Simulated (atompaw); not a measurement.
**Cutoff test, V, PAW (atompaw)**

vanadium (V), PAW, made with atompaw 4.2.0.5 (PBE, scalar-relativistic). Core [Ne] 3s2, reference 3p6 3d3 4s1 4p0 (charge +1). Waves: 4s (bound): rc 2.55 bohr; 4s channel at 2.85 Ry: rc 2.55 bohr; 3p (bound): rc 1.00 bohr; 4p (bound, empty): rc 2.55 bohr; 3d (bound): rc 2.55 bohr; 3d channel at -0.1 Ry: rc 2.55 bohr. Local part: troulliermartins scheme with l = 3 at 0 Ry, radius 2.50 bohr. Core correction: smooth core density matched at 2.05 bohr. Augmentation charge: sinc compensation charge, radius 2.10 bohr; PAW radius 2.55 bohr; waves and projectors: custom rrkj vanderbiltortho.

The pseudo-atom Hamiltonian at the reference potential is diagonalised in spherical Bessel functions j_l(qr) that vanish at 20 bohr, with q² up to the cutoff. All-electron valence levels (Ry): 4s -0.8012, 3p -3.7963, 4p -0.5023, 3d -0.9285.

Question: How do the lowest levels (Ry) of each channel move with the cutoff, and are there ghosts?

Answer:

```json
{"cutoff (Ry)": "8", "s #1": "-0.8011", "p #1": "-0.5022", "p #2": "-0.1549", "p #3": "-0.0313", "d #1": "-0.9013", "f #1": "-0.0614", "Σ f·Δε (mRy)": "19846.8"}
{"cutoff (Ry)": "15", "s #1": "-0.8012", "p #1": "-1.9424", "p #2": "-0.5023", "p #3": "-0.1549", "d #1": "-0.9277", "f #1": "-0.0615", "Σ f·Δε (mRy)": "11126.0"}
{"cutoff (Ry)": "25", "s #1": "-0.8012", "p #1": "-3.4098", "p #2": "-0.5023", "p #3": "-0.1549", "d #1": "-0.9284", "f #1": "-0.0615", "Σ f·Δε (mRy)": "2319.6"}
{"cutoff (Ry)": "40", "s #1": "-0.8012", "p #1": "-3.7316", "p #2": "-0.5023", "p #3": "-0.1549", "d #1": "-0.9285", "f #1": "-0.0615", "Σ f·Δε (mRy)": "388.8"}
{"cutoff (Ry)": "60", "s #1": "-0.8012", "p #1": "-3.7899", "p #2": "-0.5023", "p #3": "-0.1549", "d #1": "-0.9285", "f #1": "-0.0615", "Σ f·Δε (mRy)": "39.0"}
{"cutoff (Ry)": "90", "s #1": "-0.8012", "p #1": "-3.7961", "p #2": "-0.5023", "p #3": "-0.1549", "d #1": "-0.9285", "f #1": "-0.0615", "Σ f·Δε (mRy)": "1.9"}
{"cutoff (Ry)": "120", "s #1": "-0.8012", "p #1": "-3.7961", "p #2": "-0.5023", "p #3": "-0.1549", "d #1": "-0.9285", "f #1": "-0.0615", "Σ f·Δε (mRy)": "1.3"}
{"cutoff (Ry)": "180", "s #1": "-0.8012", "p #1": "-3.7963", "p #2": "-0.5023", "p #3": "-0.1549", "d #1": "-0.9285", "f #1": "-0.0615", "Σ f·Δε (mRy)": "0.2"}
{"cutoff (Ry)": "400", "s #1": "-0.8012", "p #1": "-3.7964", "p #2": "-0.5023", "p #3": "-0.1549", "d #1": "-0.9285", "f #1": "-0.0615", "Σ f·Δε (mRy)": "0.0"}
```

Result: no extra level below or beside the all-electron valence levels (s, p, d, f tested); 10 mRy is reached at 80 Ry and 1 mRy at 140 Ry.

Cost: the atompaw run behind this took 2.3 s of wall time on one thread (processor not recorded).
